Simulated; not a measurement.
Two structures of CH₁₀FNSi, singlet, reached by relaxing down either side of one saddle point (PBE0-D4/def2-TZVP). Energies are electronic, without zero-point energy. Program: an electronic-structure code. Basis: def2-TZVPP and def2-QZVPP. Cores are frozen in the correlated methods. Extrapolation: Hartree–Fock as exp(−7.88 √X), correlation as X^−2.97. First:

Si1  (-0.633, -0.462, -1.378)
H2  (-0.252, -1.638, -0.545)
H3  (-1.446, -0.965, -2.520)
H4  (-1.535, 0.388, -0.544)
C5  (0.861, 0.493, -1.945)
H6  (-0.823, 0.360, 3.216)
N7  (-0.503, -0.171, 2.416)
H8  (0.834, 0.434, 1.748)
F9  (1.613, 0.794, 1.297)
H10  (0.565, 1.361, -2.538)
H11  (1.509, -0.136, -2.560)
H12  (1.424, 0.831, -1.073)
H13  (-1.237, -0.156, 1.716)
H14  (-0.377, -1.132, 2.709)
(Å)

Second:

Si1  (-1.096, 0.041, -0.525)
H2  (2.142, -2.370, -0.436)
H3  (-0.993, -1.417, -0.784)
H4  (-2.391, 0.528, -1.079)
C5  (0.321, 1.000, -1.244)
H6  (0.527, -0.089, 1.671)
N7  (-1.041, 0.202, 1.230)
H8  (2.087, -1.929, 0.166)
F9  (1.460, -0.236, 1.862)
H10  (0.352, 0.882, -2.330)
H11  (1.266, 0.648, -0.826)
H12  (0.224, 2.066, -1.027)
H13  (-1.236, 1.130, 1.586)
H14  (-1.623, -0.454, 1.736)
(Å)

**Question.** Which bonds change from the first to the second?

**Answer.** CH₆Si ([CH3][SiH3]) + NH₃ + HF → CH₇NSi ([CH3][SiH2][NH2]) + HF + H₂; bonds formed: Si1–N7, H2–H8, H6–F9; bonds broken: Si1–H2, H6–N7, H8–F9.

**Question.** Give the saddle point's structure and its height above each. (To be estimated.)

**Answer.** The calculation gives: 1.582 eV above the first and 1.702 eV above the second (CCSD(T) at an estimated basis limit (MP2 extrapolated from triple and quadruple zeta, plus CCSD(T) − MP2 in triple zeta)).
Si1  (-0.666, -0.284, -0.570)
H2  (0.860, -1.240, -0.021)
H3  (-1.022, -1.634, -1.072)
H4  (-1.989, 0.440, -0.751)
C5  (0.543, 0.837, -1.441)
H6  (0.204, 0.018, 1.690)
N7  (-0.793, -0.095, 1.314)
H8  (1.347, -0.796, 0.704)
F9  (1.684, -0.177, 1.654)
H10  (0.035, 1.509, -2.136)
H11  (1.296, 0.249, -1.968)
H12  (1.074, 1.436, -0.696)
H13  (-1.399, 0.678, 1.568)
H14  (-1.174, -0.942, 1.725)
(Å)

The T1 diagnostic stays at or below 0.012.

Labels in which every atom is bracketed show which atoms are joined, not bond orders.

For scale, one of the runs: CCSD(T)/def2-TZVPP, 275 basis functions, launched by `dft run in.yaml --threads 8 --pin off --events-out ev --progress --plain --max-ram 19148MiB`. The run took 120 s on 8 CPU threads of an Arm Neoverse V2 (shared host), with 7.7 GiB of host memory at its peak.
